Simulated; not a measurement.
The mendelevium ion Md3+, configuration [Rn] 5f12.

Method: scalar-relativistic Kohn-Sham, PBEsol, spin-polarised, spherical densities, finite nucleus; open shells are filled with parallel spins first (spin-orbit coupling, left out, can overturn this in heavy ions); Fermi nuclear charge, rms radius 5.89 fm (estimated from 0.836 A^(1/3) + 0.57 fm); computed with a radial shooting solver on a logarithmic mesh with Libxc functionals.

Energy parts (eV):
| part | energy |
|---|---|
| total | -968684.66 |
| kinetic | 1190021.88 |
| electron-nucleus | -2496616.65 |
| Hartree | 352926.31 |
| exchange-correlation | -15016.20 |

Orbitals (lengths in bohr, moments of r in powers of bohr; <r^-3> diverges for s and p1/2; r(90%) holds 90 % of the orbital's charge):
| orbital | occ. | eigenvalue (eV) | <r^-3> | <r^2> | r(90%) |
|---|---|---|---|---|---|
| 1s up | 1 | -146195.5 | - | 0.0001989 | 0.0221 |
| 1s down | 1 | -146195.5 | - | 0.0001989 | 0.0221 |
| 2s up | 1 | -28392.47 | - | 0.002932 | 0.0778 |
| 2s down | 1 | -28392.46 | - | 0.002932 | 0.0778 |
| 2p up | 3 | -22725.51 | 71430 | 0.002775 | 0.0779 |
| 2p down | 3 | -22725.50 | 71430 | 0.002775 | 0.0779 |
| 3s up | 1 | -7397.561 | - | 0.01884 | 0.189 |
| 3s down | 1 | -7397.255 | - | 0.01884 | 0.189 |
| 3p up | 3 | -5857.136 | 17980 | 0.02106 | 0.202 |
| 3p down | 3 | -5856.809 | 17980 | 0.02106 | 0.202 |
| 3d up | 5 | -4707.805 | 1816 | 0.01770 | 0.190 |
| 3d down | 5 | -4707.543 | 1817 | 0.01770 | 0.190 |
| 4s up | 1 | -2003.654 | - | 0.08524 | 0.393 |
| 4s down | 1 | -2003.449 | - | 0.08524 | 0.393 |
| 4p up | 3 | -1502.414 | 4966 | 0.1024 | 0.433 |
| 4p down | 3 | -1502.237 | 4965 | 0.1024 | 0.433 |
| 4d up | 5 | -1064.574 | 465.5 | 0.1106 | 0.457 |
| 4d down | 5 | -1064.375 | 465.4 | 0.1106 | 0.457 |
| 4f up | 7 | -624.5516 | 107.7 | 0.1041 | 0.459 |
| 4f down | 7 | -624.2504 | 107.7 | 0.1040 | 0.459 |
| 5s up | 1 | -485.6903 | - | 0.3455 | 0.783 |
| 5s down | 1 | -484.7900 | - | 0.3451 | 0.782 |
| 5p up | 3 | -324.2355 | 1296 | 0.4480 | 0.897 |
| 5p down | 3 | -323.1152 | 1299 | 0.4474 | 0.896 |
| 5d up | 5 | -173.4630 | 102.4 | 0.6020 | 1.06 |
| 5d down | 5 | -172.1994 | 102.6 | 0.6016 | 1.06 |
| 5f up | 7 | -36.3953 | 12.99 | 1.279 | 1.63 |
| 5f down | 5 | -35.2007 | 12.90 | 1.300 | 1.65 |
| 6s up | 1 | -92.2363 | - | 1.644 | 1.72 |
| 6s down | 1 | -91.1941 | - | 1.654 | 1.73 |
| 6p up | 3 | -54.2931 | 203.1 | 2.600 | 2.19 |
| 6p down | 3 | -53.5721 | 199.9 | 2.626 | 2.20 |
| 6d up | 0 | -23.6991 | 8.181 | 5.851 | 3.37 |
| 6d down | 0 | -23.3885 | 7.930 | 5.958 | 3.41 |
| 7s up | 0 | -24.7672 | - | 9.183 | 4.07 |
| 7s down | 0 | -24.5927 | - | 9.271 | 4.09 |

The highest occupied level is 5f down at -35.201 eV. Spin moment in Bohr magnetons: 2. The density falls to 0.001 e/bohr^3 at r = 3.27 bohr. The spin density at the nucleus is -7.26 e/bohr^3 (1s 0.01, 2s -1.96, 3s -11.27, 4s 9.64, 5s -34.86, 6s 31.18). Summed over all electrons, <r^2> = 47.53 bohr^2, which gives a Langevin (diamagnetic) susceptibility term of -37.6 x 10^-6 cm^3/mol.

Cost: the run behind this took 0.44 s on one thread (processor not recorded).
